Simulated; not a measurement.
Wavefunction ladder for `[CH3][Ga]([Cl])[I]`

Z-matrix (Å, degrees):
```
C
Ga 1 1.948
H 1 1.091 2 109.6
H 1 1.092 2 109.1 3 118.3
H 1 1.089 2 110.4 3 -121.3
Cl 2 2.143 1 121.7 3 129.1
I 2 2.481 1 123.6 3 -51.2
```

Charge 0, multiplicity 1. Correlated methods include outer-core shells of Ga, I, which these sets cover unevenly. Scalar relativity is left out up to krypton. I: def2 effective core potential. The geometry is a stationary point of PBE0-D4/def2-TZVP. Frozen core, restricted reference, the Gaussian-basis code of the program.

| basis | HF (Eh) | MP2 corr. | CCSD corr. | (T) | CCSD(T) total |
| --- | --- | --- | --- | --- | --- |
| def2-SVP | -2718.72462 | -0.60155 | -0.62578 | -0.01798 | -2719.36838 |
| def2-TZVPP | -2719.18432 | -1.08057 | -1.07378 | -0.03618 | -2720.29428 |
| def2-QZVPP | -2719.23975 | -1.53005 | – | – | – |

Wall times of runs on this molecule (7 atoms): CCSD(T)/def2-TZVPP single point, 2.6 s on one NVIDIA H100 GPU, with 2 threads; PBE0-D4/def2-TZVP vibrational analysis, 4.1 min on 2 threads. The processor wasn't recorded. Some GPUs were shared, and the program was a development build.
